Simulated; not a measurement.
Reactions of CH9BSi3, SMILES `[SiH3]B1C[SiH]1[SiH3]`.

Gas-phase electronic energies from the program, PBE0-D4/def2-TZVP geometries. CCSD(T)/CBS adds triple-zeta CCSD(T) − MP2 to the extrapolated MP2 energy (def2 sets, frozen cores). This one scheme is used for every species. DFT in def2-TZVPP. B3LYP here is the variant with VWN-RPA as its local correlation; programs differ in this. Elements past krypton have def2 core potentials. For In, Se outer-core shells are correlated without core-valence functions, which leaves a few kJ/mol of doubt a bond. Scalar relativity is left out up to krypton. Each species was taken in one conformer, which may not be the lowest.

```json
{"reaction": "`[SiH3]B1C[SiH]1[SiH3]` + `C[O][In]([OH])[OH]` → `C[O][In]([OH])[O][SiH3]` + `[SiH3]B1C[SiH2]1`", "CCSD(T)/CBS(def2) (kJ/mol)": "?"}
{"reaction": "`[SiH3]B1C[SiH]1[SiH3]` + H₂ → `[SiH3]B1C[SiH2]1` + SiH₄", "CCSD(T)/CBS(def2) (kJ/mol)": "?"}
{"reaction": "`[SiH3]B1C[SiH]1[SiH3]` + `O[SiH2][SiH2]S` → `O[SiH2][SiH]([SiH3])S` + `[SiH3][SiH]1BC1`", "CCSD(T)/CBS(def2) (kJ/mol)": "-3"}
{"reaction": "`[SiH3]B1C[SiH]1[SiH3]` + `CC=N` → `CC(=N)[SiH3]` + `[SiH3]B1C[SiH2]1`", "CCSD(T)/CBS(def2) (kJ/mol)": "?"}
{"reaction": "`[SiH3]B1C[SiH]1[SiH3]` → `C[SiH2][SiH]1B[SiH2]1`", "CCSD(T)/CBS(def2) (kJ/mol)": "-31"}
{"reaction": "`[SiH3]B1C[SiH]1[SiH3]` → `[SiH3]B1C[SiH2]1` + `[SiH2]`", "CCSD(T)/CBS(def2) (kJ/mol)": "249"}
{"reaction": "`[SiH3]B1C[SiH]1[SiH3]` + `BO` → `BO[SiH3]` + `[SiH3][SiH]1BC1`", "CCSD(T)/CBS(def2) (kJ/mol)": "-76"}
{"reaction": "`[SiH3]B1C[SiH]1[SiH3]` + `OC(O)O` → `OC(O)O[SiH3]` + `[SiH3][SiH]1BC1`", "CCSD(T)/CBS(def2) (kJ/mol)": "-81"}
{"reaction": "`[SiH3]B1C[SiH]1[SiH3]` + `OBOCF` → `FCOBO[SiH3]` + `[SiH3]B1C[SiH2]1`", "CCSD(T)/CBS(def2) (kJ/mol)": "-73"}
{"reaction": "`[SiH3]B1C[SiH]1[SiH3]` + `O=C(O)[SeH]` → `O=C([SeH])O[SiH3]` + `[SiH3][SiH]1BC1`", "CCSD(T)/CBS(def2) (kJ/mol)": "-76"}
```

(1) Fill in the missing values. (Best estimate.)

Largest T1 diagnostic: 0.017, for `C[O][In]([OH])[OH]`.

Answers

(1) Computed: `[SiH3]B1C[SiH]1[SiH3]` + `C[O][In]([OH])[OH]` → `C[O][In]([OH])[O][SiH3]` + `[SiH3]B1C[SiH2]1`: -89.7 kJ/mol; `[SiH3]B1C[SiH]1[SiH3]` + H₂ → `[SiH3]B1C[SiH2]1` + SiH₄: -7.1 kJ/mol; `[SiH3]B1C[SiH]1[SiH3]` + `CC=N` → `CC(=N)[SiH3]` + `[SiH3]B1C[SiH2]1`: +25.1 kJ/mol.

Wall-clock times of runs on species here (2 to 14 atoms): PBE0-D4/def2-TZVPP single point (21 runs), 0.05 to 12 s each on 2 to 4 threads; PBE0-D4/def2-TZVP relaxation (21 runs), 0.15 to 68 s each on 2 to 4 threads, plus one NVIDIA H100 GPU for 2 of the runs; PBE0-D4/def2-TZVP vibrational analysis (14 runs), 0.15 s to 3.3 min each on 2 to 4 threads; CCSD(T)/def2-TZVPP single point (21 runs), 0.1 s to 16 min each on 2 to 4 threads, plus one NVIDIA H100 GPU for 2 of the runs. They ran on various AMD EPYC, Arm Neoverse and Intel Xeon processors (where recorded). Some hosts and some GPUs were shared with other jobs. The program was a development build.
